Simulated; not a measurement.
Nudged elastic band run: CH5AlBrCl

The input (input.yaml):

```yaml
crystal:
  periodic: [false, false, false]
  atoms:
    - { symbol: Al, position_ang: [0.063713, -0.329943, -0.000797] }
    - { symbol: H, position_ang: [0.004596, -0.834199, 1.488136] }
    - { symbol: C, position_ang: [1.704319, -0.050167, -1.027447] }
    - { symbol: H, position_ang: [2.003512, -0.980654, -1.522517] }
    - { symbol: H, position_ang: [1.575269, 0.699854, -1.812409] }
    - { symbol: H, position_ang: [2.538156, 0.25939, -0.391196] }
    - { symbol: Cl, position_ang: [-1.801902, -0.287213, -1.023007] }
    - { symbol: Br, position_ang: [0.044316, 2.681424, 1.160641] }
    - { symbol: H, position_ang: [-0.742478, 2.345608, 2.282499] }
basis:
  gaussian: { orbitals: def2-SVP }
hamiltonian:
  xc: hf
neb:
  order_check: false
  images: 9
  f_tol: 0.03
  max_iterations: 60
  final_atoms:
    - { symbol: Al, position_ang: [-0.07739644, 0.92150825, -0.6131229] }
    - { symbol: H, position_ang: [-0.27114572, -0.46738565, 2.21602559] }
    - { symbol: C, position_ang: [1.66635468, 0.13006666, -0.94110216] }
    - { symbol: H, position_ang: [1.65583554, -0.94874636, -0.76859128] }
    - { symbol: H, position_ang: [1.96155677, 0.29209078, -1.98308756] }
    - { symbol: H, position_ang: [2.43876882, 0.5772376, -0.31125292] }
    - { symbol: Cl, position_ang: [-1.8513065, -0.16524378, -0.93310024] }
    - { symbol: Br, position_ang: [-0.30263075, 3.07154932, 0.04618981] }
    - { symbol: H, position_ang: [0.16946459, 0.09302317, 2.44194465] }
  initial_path:
    images:
      - { positions_ang: [[0.063713, -0.329943, -0.000797], [0.004596, -0.834199, 1.488136], [1.704319, -0.050167, -1.027447], [2.003512, -0.980654, -1.522517], [1.575269, 0.699854, -1.812409], [2.538156, 0.25939, -0.391196], [-1.801902, -0.287213, -1.023007], [0.044316, 2.681424, 1.160641], [-0.742478, 2.345608, 2.282499]] }
      - { positions_ang: [[0.04887405, -0.26119887, -0.00305302], [-0.00241846, -0.6704144, 1.57002825], [1.70449614, -0.04295074, -1.0178987], [2.00488063, -0.99762792, -1.45056081], [1.57854817, 0.66228141, -1.84001865], [2.52687625, 0.30660232, -0.38734118], [-1.82738202, -0.21392227, -1.04767792], [-0.02348293, 2.65663808, 1.10417139], [-0.62089083, 2.06469237, 2.22625364]] }
      - { positions_ang: [[0.03403511, -0.19245475, -0.00530904], [-0.00943292, -0.50662979, 1.6519205], [1.70467328, -0.03573447, -1.0083504], [2.00624926, -1.01460183, -1.37860461], [1.58182735, 0.62470882, -1.8676283], [2.51559649, 0.35381465, -0.38348636], [-1.85286205, -0.14063154, -1.07234884], [-0.09128186, 2.63185217, 1.04770177], [-0.49930365, 1.78377674, 2.17000828]] }
      - { positions_ang: [[0.01919616, -0.12371062, -0.00756506], [-0.01644738, -0.34284519, 1.73381275], [1.70485041, -0.02851821, -0.99880209], [2.00761789, -1.03157575, -1.30664842], [1.58510652, 0.58713623, -1.89523796], [2.50431674, 0.40102697, -0.37963154], [-1.87834207, -0.06734081, -1.09701977], [-0.15908079, 2.60706625, 0.99123216], [-0.37771648, 1.50286111, 2.11376292]] }
      - { positions_ang: [[0.00435721, -0.05496649, -0.00982107], [-0.02346184, -0.17906059, 1.815705], [1.70502755, -0.02130194, -0.98925379], [2.00898652, -1.04854966, -1.23469222], [1.58838569, 0.54956364, -1.92284761], [2.49303699, 0.4482393, -0.37577672], [-1.9038221, 0.00594993, -1.12169069], [-0.22687973, 2.58228034, 0.93476254], [-0.2561293, 1.22194549, 2.05751756]] }
      - { positions_ang: [[-0.01048174, 0.01377764, -0.01207709], [-0.0304763, -0.01527598, 1.89759725], [1.70520469, -0.01408568, -0.97970549], [2.01035515, -1.06552358, -1.16273603], [1.59166487, 0.51199105, -1.95045726], [2.48175724, 0.49545162, -0.3719219], [-1.92930212, 0.07924066, -1.14636161], [-0.29467866, 2.55749442, 0.87829293], [-0.13454213, 0.94102986, 2.0012722]] }
      - { positions_ang: [[-0.02386468, 0.19532376, -0.13228626], [-0.07861019, -0.10569792, 1.96128292], [1.69743469, 0.01474479, -0.97198482], [1.93945123, -1.04216813, -1.08390708], [1.66564325, 0.468011, -1.95698332], [2.47315955, 0.51180882, -0.3597881], [-1.913703, 0.03034377, -1.10370933], [-0.29626908, 2.6603054, 0.7118723], [-0.07374078, 0.77142852, 2.08940669]] }
      - { positions_ang: [[-0.03724762, 0.37686988, -0.25249542], [-0.12674407, -0.19611985, 2.02496859], [1.68966469, 0.04357526, -0.96426416], [1.86854731, -1.01881269, -1.00507813], [1.73962163, 0.42403094, -1.96350938], [2.46456187, 0.52816601, -0.34765431], [-1.89810387, -0.01855312, -1.06105706], [-0.2978595, 2.76311638, 0.54545168], [-0.01293944, 0.60182718, 2.17754118]] }
      - { positions_ang: [[-0.05063056, 0.55841601, -0.37270458], [-0.17487795, -0.28654178, 2.08865426], [1.68189469, 0.07240573, -0.95654349], [1.79764338, -0.99545725, -0.92624918], [1.81360001, 0.38005089, -1.97003544], [2.45596419, 0.54452321, -0.33552051], [-1.88250475, -0.06745, -1.01840479], [-0.29944991, 2.86592736, 0.37903106], [0.0478619, 0.43222584, 2.26567567]] }
      - { positions_ang: [[-0.0640135, 0.73996213, -0.49291374], [-0.22301184, -0.37696372, 2.15233992], [1.67412468, 0.10123619, -0.94882283], [1.72673946, -0.9721018, -0.84742023], [1.88757839, 0.33607083, -1.9765615], [2.4473665, 0.5608804, -0.32338672], [-1.86690562, -0.11634689, -0.97575251], [-0.30104033, 2.96873834, 0.21261043], [0.10866325, 0.26262451, 2.35381016]] }
      - { positions_ang: [[-0.07739644, 0.92150825, -0.6131229], [-0.27114572, -0.46738565, 2.21602559], [1.66635468, 0.13006666, -0.94110216], [1.65583554, -0.94874636, -0.76859128], [1.96155677, 0.29209078, -1.98308756], [2.43876882, 0.5772376, -0.31125292], [-1.8513065, -0.16524378, -0.93310024], [-0.30263075, 3.07154932, 0.04618981], [0.16946459, 0.09302317, 2.44194465]] }
```

Launched with:

```bash
$ dft run input.yaml --threads 2 --pin off --max-ram 3072MiB --backend cpu --events-out ev --progress --plain --runs-dir out
```

Output, in part (warnings, iteration lines, the closing report on the highest movable image, with atoms numbered from 0):

```
NEB end point (image 0): max|allowed force component| = 2.390e-2 eV/Å (the criterion of neb.relax_end_points is 1.000e-2)
NEB end point (image 10): max|allowed force component| = 2.024e-2 eV/Å (the criterion of neb.relax_end_points is 1.000e-2)
NEB iter   1: max|band force component| = 2.850e0 eV/Å  barrier→ = 1.5614 eV  barrier← = 2.8042 eV  Δτ_max = 0.2000 Å  (376 SCF iters)
NEB iter   2: max|band force component| = 1.405e0 eV/Å  barrier→ = 0.6912 eV  barrier← = 1.9340 eV  Δτ_max = 0.2000 Å  (286 SCF iters)
NEB iter   3: max|band force component| = 8.765e-1 eV/Å  barrier→ = 0.5759 eV  barrier← = 1.8187 eV  Δτ_max = 0.0918 Å  (282 SCF iters)
NEB iter   4: max|band force component| = 7.651e-1 eV/Å  barrier→ = 0.5071 eV  barrier← = 1.7499 eV  CI = image 4  Δτ_max = 0.1738 Å  (299 SCF iters)
NEB iter   5: max|band force component| = 1.463e0 eV/Å  barrier→ = 0.7709 eV  barrier← = 2.0137 eV  CI = image 4  Δτ_max = 0.1355 Å  (294 SCF iters)
NEB iter   6: max|band force component| = 5.094e-1 eV/Å  barrier→ = 0.6797 eV  barrier← = 1.9225 eV  CI = image 4  Δτ_max = 0.0890 Å  (274 SCF iters)
NEB iter   7: max|band force component| = 3.773e-1 eV/Å  barrier→ = 0.6684 eV  barrier← = 1.9112 eV  CI = image 4  Δτ_max = 0.0542 Å  (277 SCF iters)
NEB iter   8: max|band force component| = 5.182e-2 eV/Å  barrier→ = 0.6724 eV  barrier← = 1.9153 eV  CI = image 4  Δτ_max = 0.0133 Å  (254 SCF iters)
NEB iter   9: max|band force component| = 3.227e-2 eV/Å  barrier→ = 0.6716 eV  barrier← = 1.9145 eV  CI = image 4  Δτ_max = 0.0185 Å  (224 SCF iters)
NEB iter  10: max|band force component| = 2.942e-2 eV/Å  barrier→ = 0.6713 eV  barrier← = 1.9141 eV  CI = image 4  Δτ_max = 0.0000 Å  (564 SCF iters)
Total energy: -90181.42261829 eV, -3314.1061540585 hartree
Atom 0 at    -0.035936     0.179553    -0.026551 Å, force    -0.008152    -0.011900    -0.024159 eV/Å
Atom 1 at    -0.091615    -0.094067     1.610887 Å, force     0.009306     0.004981     0.016238 eV/Å
Atom 2 at     1.677487     0.020286    -0.931682 Å, force    -0.002230     0.017503    -0.009685 eV/Å
Atom 3 at     1.875327    -1.018574    -1.210831 Å, force    -0.000636    -0.006509     0.000874 eV/Å
Atom 4 at     1.681831     0.612430    -1.851132 Å, force     0.002587    -0.004833     0.003246 eV/Å
Atom 5 at     2.505431     0.364228    -0.307442 Å, force    -0.000767    -0.001607     0.005569 eV/Å
Atom 6 at    -1.898344    -0.241490    -0.926998 Å, force     0.003181     0.001219     0.000505 eV/Å
Atom 7 at    -0.178253     2.583362     1.100486 Å, force     0.004520     0.018664    -0.004079 eV/Å
Atom 8 at    -0.146426     1.098372     1.697165 Å, force    -0.007810    -0.017519     0.011492 eV/Å
Dipole moment:     0.377476    -0.085748     0.159197 e Å
```

The forces met the threshold. A vibrational analysis at the climbing image gives one clearly imaginary mode, 1265i cm⁻¹: a first-order saddle point. The orbitals stay closed-shell, which can raise the energy where a bond breaks towards radicals; this wasn't checked here.

Final band (atoms are numbered from 1 in the order of the input):

```
image  path coordinate (Å)  energy (eV)  Al1–H2 (Å)  Br8–H9 (Å)  Al1–Br8 (Å)
    0                 0.00         0.00        1.57        1.41         3.23
    1                 0.54         0.00        1.57        1.41         3.22
    2                 1.08         0.07        1.58        1.41         3.14
    3                 1.62         0.28        1.58        1.43         2.98
    4                 2.16         0.67        1.66        1.60         2.66
    5                 2.58        -0.13        1.83        1.99         2.47
    6                 2.99        -0.88        2.07        2.37         2.33
    7                 3.41        -1.14        2.31        2.77         2.28
    8                 3.82        -1.22        2.61        3.14         2.27
    9                 4.24        -1.24        2.95        3.51         2.26
   10                 4.65        -1.24        3.16        3.85         2.26
```

The run took 2.5 min on 2 threads of Arm Neoverse V1, on a shared host, peak memory 0.24 GiB.
